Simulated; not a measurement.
The nobelium ion No2+, configuration [Rn] 5f13.5 6d0.5 (fractional occupations, a model configuration).

Calculated with a radial shooting solver on a logarithmic mesh with Libxc functionals: scalar-relativistic Kohn-Sham, PBE, spin-polarised, spherical densities, finite nucleus; open shells are filled with parallel spins first (spin-orbit coupling, left out, can overturn this in heavy ions); Fermi nuclear charge, rms radius 5.9 fm (estimated from 0.836 A^(1/3) + 0.57 fm).

Energy parts (eV):
total: -994324.94
kinetic: 1228739.07
electron-nucleus: -2570623.92
Hartree: 363099.16
exchange-correlation: -15539.25

Orbitals (lengths in bohr, moments of r in powers of bohr; r(90%) holds 90 % of the orbital's charge):
[
 {"orbital": "1s down", "occ.": "1", "eigenvalue (eV)": "-149956.1", "<r>": "0.01161", "<r^4>": "1.106e-07", "r(90%)": "0.0218"},
 {"orbital": "1s up", "occ.": "1", "eigenvalue (eV)": "-149956.1", "<r>": "0.01161", "<r^4>": "1.106e-07", "r(90%)": "0.0218"},
 {"orbital": "2s up", "occ.": "1", "eigenvalue (eV)": "-29230.64", "<r>": "0.04870", "<r^4>": "0.00001432", "r(90%)": "0.0765"},
 {"orbital": "2s down", "occ.": "1", "eigenvalue (eV)": "-29230.63", "<r>": "0.04870", "<r^4>": "0.00001432", "r(90%)": "0.0765"},
 {"orbital": "2p up", "occ.": "3", "eigenvalue (eV)": "-23274.20", "<r>": "0.04691", "<r^4>": "0.00001473", "r(90%)": "0.0770"},
 {"orbital": "2p down", "occ.": "3", "eigenvalue (eV)": "-23274.19", "<r>": "0.04691", "<r^4>": "0.00001473", "r(90%)": "0.0770"},
 {"orbital": "3s up", "occ.": "1", "eigenvalue (eV)": "-7625.337", "<r>": "0.1261", "<r^4>": "0.0005037", "r(90%)": "0.186"},
 {"orbital": "3s down", "occ.": "1", "eigenvalue (eV)": "-7625.260", "<r>": "0.1261", "<r^4>": "0.0005037", "r(90%)": "0.186"},
 {"orbital": "3p up", "occ.": "3", "eigenvalue (eV)": "-6009.408", "<r>": "0.1329", "<r^4>": "0.0006587", "r(90%)": "0.199"},
 {"orbital": "3p down", "occ.": "3", "eigenvalue (eV)": "-6009.325", "<r>": "0.1329", "<r^4>": "0.0006587", "r(90%)": "0.199"},
 {"orbital": "3d up", "occ.": "5", "eigenvalue (eV)": "-4825.757", "<r>": "0.1216", "<r^4>": "0.0005177", "r(90%)": "0.188"},
 {"orbital": "3d down", "occ.": "5", "eigenvalue (eV)": "-4825.688", "<r>": "0.1216", "<r^4>": "0.0005177", "r(90%)": "0.188"},
 {"orbital": "4s up", "occ.": "1", "eigenvalue (eV)": "-2064.315", "<r>": "0.2703", "<r^4>": "0.009679", "r(90%)": "0.386"},
 {"orbital": "4s down", "occ.": "1", "eigenvalue (eV)": "-2064.262", "<r>": "0.2703", "<r^4>": "0.009679", "r(90%)": "0.386"},
 {"orbital": "4p up", "occ.": "3", "eigenvalue (eV)": "-1538.841", "<r>": "0.2959", "<r^4>": "0.01430", "r(90%)": "0.426"},
 {"orbital": "4p down", "occ.": "3", "eigenvalue (eV)": "-1538.798", "<r>": "0.2959", "<r^4>": "0.01430", "r(90%)": "0.426"},
 {"orbital": "4d up", "occ.": "5", "eigenvalue (eV)": "-1087.682", "<r>": "0.3056", "<r^4>": "0.01751", "r(90%)": "0.450"},
 {"orbital": "4d down", "occ.": "5", "eigenvalue (eV)": "-1087.633", "<r>": "0.3056", "<r^4>": "0.01750", "r(90%)": "0.450"},
 {"orbital": "4f up", "occ.": "7", "eigenvalue (eV)": "-637.3542", "<r>": "0.2945", "<r^4>": "0.01737", "r(90%)": "0.451"},
 {"orbital": "4f down", "occ.": "7", "eigenvalue (eV)": "-637.2779", "<r>": "0.2945", "<r^4>": "0.01737", "r(90%)": "0.451"},
 {"orbital": "5s up", "occ.": "1", "eigenvalue (eV)": "-490.1992", "<r>": "0.5456", "<r^4>": "0.1543", "r(90%)": "0.768"},
 {"orbital": "5s down", "occ.": "1", "eigenvalue (eV)": "-489.9690", "<r>": "0.5455", "<r^4>": "0.1542", "r(90%)": "0.768"},
 {"orbital": "5p up", "occ.": "3", "eigenvalue (eV)": "-320.7106", "<r>": "0.6211", "<r^4>": "0.2661", "r(90%)": "0.881"},
 {"orbital": "5p down", "occ.": "3", "eigenvalue (eV)": "-320.4259", "<r>": "0.6210", "<r^4>": "0.2659", "r(90%)": "0.881"},
 {"orbital": "5d up", "occ.": "5", "eigenvalue (eV)": "-164.7846", "<r>": "0.7154", "<r^4>": "0.5071", "r(90%)": "1.04"},
 {"orbital": "5d down", "occ.": "5", "eigenvalue (eV)": "-164.4651", "<r>": "0.7153", "<r^4>": "0.5068", "r(90%)": "1.04"},
 {"orbital": "6s up", "occ.": "1", "eigenvalue (eV)": "-81.2111", "<r>": "1.201", "<r^4>": "3.758", "r(90%)": "1.71"},
 {"orbital": "6s down", "occ.": "1", "eigenvalue (eV)": "-80.8631", "<r>": "1.200", "<r^4>": "3.750", "r(90%)": "1.71"},
 {"orbital": "6p up", "occ.": "3", "eigenvalue (eV)": "-42.6223", "<r>": "1.537", "<r^4>": "10.78", "r(90%)": "2.23"},
 {"orbital": "6p down", "occ.": "3", "eigenvalue (eV)": "-42.2334", "<r>": "1.535", "<r^4>": "10.73", "r(90%)": "2.23"},
 {"orbital": "5f up", "occ.": "7", "eigenvalue (eV)": "-23.5928", "<r>": "1.030", "<r^4>": "3.697", "r(90%)": "1.65"},
 {"orbital": "5f down", "occ.": "6.5", "eigenvalue (eV)": "-23.2361", "<r>": "1.029", "<r^4>": "3.668", "r(90%)": "1.65"},
 {"orbital": "6d up", "occ.": "0.5", "eigenvalue (eV)": "-13.9572", "<r>": "2.567", "<r^4>": "101.6", "r(90%)": "3.95"},
 {"orbital": "6d down", "occ.": "0", "eigenvalue (eV)": "-13.4847", "<r>": "2.547", "<r^4>": "97.03", "r(90%)": "3.90"}
]

The highest occupied level is 6d up at -13.957 eV. Spin moment in Bohr magnetons: 1. The electron density at the nucleus is 1.636e+07 e/bohr^3 (large components only). The density falls to 0.001 e/bohr^3 at r = 3.60 bohr.

Run time: the calculation behind this needed 0.28 s on one thread (processor not recorded).
